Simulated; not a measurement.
# Telling isomers of C2H5FSi apart by their spectra

These gas-phase data were calculated for one isomer of C2H5FSi at BLYP-D3(BJ)/def2-SVP (harmonic, unscaled wavenumbers; equilibrium rotational constants with average atomic masses):

- rotational constants: 10.73, 4.188, 3.124 GHz
- all wavenumbers above 1500 cm⁻¹: 3128, 3044, 3033, 2168, 2167, 1607

Candidates:

(1) `C=C[SiH2]F`, a singlet
(2) `CC[Si]F`, a singlet

Task: Which structure fits?

Result: Candidate (1). The band at 2168 cm⁻¹ lies where the Si–H stretch is expected; (2) has no mode between 2000 and 2380 cm⁻¹.

The same quantities for all candidates:

|  | rotational constants (GHz) | wavenumbers above 1500 cm⁻¹ | E above the lowest, BLYP-D3(BJ)/def2-SVP (kcal/mol) |
| --- | --- | --- | --- |
| (1) | 10.73, 4.188, 3.124 | 3128, 3044, 3033, 2168, 2167, 1607 | 0.0 |
| (2) | 9.832, 4.227, 3.087 | 3038, 3018, 2952, 2936, 2868 | 10.1 |

Harmonic stretches to hydrogen usually lie a few per cent above observed fundamentals. Each candidate is one conformer. Programs: an electronic-structure code.

Cost: 4 timed runs behind this (inputs of 9 atoms) needed 11 to 61 s of wall time each, on 2 threads of Arm Neoverse N1. Launch command: `dft run input.yaml --threads 2 --pin off --max-ram 4350MiB --events-out events.jsonl --progress --plain --runs-dir runs`. The hosts were shared, and the program was a development build.
